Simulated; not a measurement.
Reactions of BClH2Zn (`Cl[BH][ZnH]`).

Gas-phase electronic energies from the program, PBE0-D4/def2-TZVP geometries. CCSD(T)/CBS is the MP2 limit (def2-TZVPP, def2-QZVPP) plus CCSD(T) − MP2 in def2-TZVPP, frozen cores. This one scheme is used for every species, atoms too. Functionals use def2-TZVPP. Open shells (•) are unrestricted, without spin–orbit coupling. Spin–orbit coupling would lower the free atoms: a little for B, Cl. def2 core potentials past Kr. For Sn outer-core shells are correlated without core-valence functions, so the limit isn't a true one: a few kJ/mol of doubt a bond, and 10 to 20 or more in all where bonds break to atoms. Scalar relativity is left out up to krypton. One conformer a species, not always the lowest.

```csv
reaction,CCSD(T)/CBS(def2) (kJ/mol)
`Cl[BH][ZnH]` + CH₃OH → `C[O][ZnH]` + `BCl`,-64
`Cl[BH][ZnH]` + `N=C=O` → `O=C=NBCl` + `[ZnH2]`,-125
`Cl[BH][ZnH]` + `C[O][Sn]([CH3])([SH])[Cl]` → `C[BH][ZnH]` + `C[O][Sn]([SH])([Cl])[Cl]`,16
`Cl[BH][ZnH]` → B• + Cl• + 2 H• + Zn (atom),?
`Cl[BH][ZnH]` + H₂O → `OBCl` + `[ZnH2]`,-160
`Cl[BH][ZnH]` + CH₃OH → `CO[BH][ZnH]` + HCl,?
`Cl[BH][ZnH]` + `C#C` → `C#C[BH][ZnH]` + HCl,36
`Cl[BH][ZnH]` + `O[SiH2]C(O)[SiH3]` → `O[SiH2][BH][ZnH]` + `OC([SiH3])Cl`,?
`Cl[BH][ZnH]` + `CCNC` → `CCN(C)BCl` + `[ZnH2]`,-172
`Cl[BH][ZnH]` + CH₄ → `C[BH][ZnH]` + HCl,105
```

Task: Fill in the missing values. (Best estimate.)

Result: The calculation gave: `Cl[BH][ZnH]` → B• + Cl• + 2 H• + Zn (atom): +1188.4 kJ/mol; `Cl[BH][ZnH]` + CH₃OH → `CO[BH][ZnH]` + HCl: -47.3 kJ/mol; `Cl[BH][ZnH]` + `O[SiH2]C(O)[SiH3]` → `O[SiH2][BH][ZnH]` + `OC([SiH3])Cl`: +148.2 kJ/mol.

Largest T1 diagnostic: 0.018, for `N=C=O`.

Wall times of runs on species here (2 to 15 atoms): PBE0-D4/def2-TZVPP single point (22 runs), 0.2 to 20 s each on 2 to 4 threads, plus one NVIDIA H100 GPU for 3 of the runs; PBE0-D4/def2-TZVP vibrational analysis (17 runs), 0.8 s to 2.4 min each on 2 to 4 threads. They ran on various AMD EPYC and Arm Neoverse processors (where recorded). Some hosts and some GPUs were shared with other jobs. The program was a development build.
